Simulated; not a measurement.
All-electron atom: Hs80+ in [Ar] 3d10 (the NIST ground configuration).

Method: scalar-relativistic Kohn-Sham, PBE, spin-polarised, spherical densities, finite nucleus; Fermi nuclear charge, rms radius 5.97 fm (estimated from 0.836 A^(1/3) + 0.57 fm); computed with a radial shooting solver on a logarithmic mesh with Libxc functionals.

Energy parts (hartree):
| part | energy |
|---|---|
| total | -35856.7732 |
| kinetic | 47651.7600 |
| electron-nucleus | -87613.9471 |
| Hartree | 4504.6412 |
| exchange-correlation | -399.2273 |

Orbitals (lengths in bohr, moments of r in powers of bohr):
orbital  occ.  eigenvalue (hartree)      <r>
1s          2             -6621.154  0.01051
2s          2             -1496.742  0.04398
2p          6             -1203.110  0.04343
3s          2             -544.6019   0.1126
3p          6             -464.1957   0.1198
3d         10             -414.3204   0.1094
4s          0             -273.3822   0.2211
4p          0             -242.9496   0.2366

The highest occupied level is 3d at -11274.2 eV. For comparison, the ionisation energy in NIST's Atomic Spectra Database is 11200 eV (theoretical). In exact Kohn-Sham theory the highest level is minus the ionisation energy, but local and semilocal functionals leave it too shallow, through self-interaction and a potential that decays too fast; potentials with the right tail come closer.

Beside tabulated values, note that scalar-relativistic runs lack spin-orbit coupling.

Cost: the calculation behind this needed 0.15 s of wall time on one thread (processor not recorded).
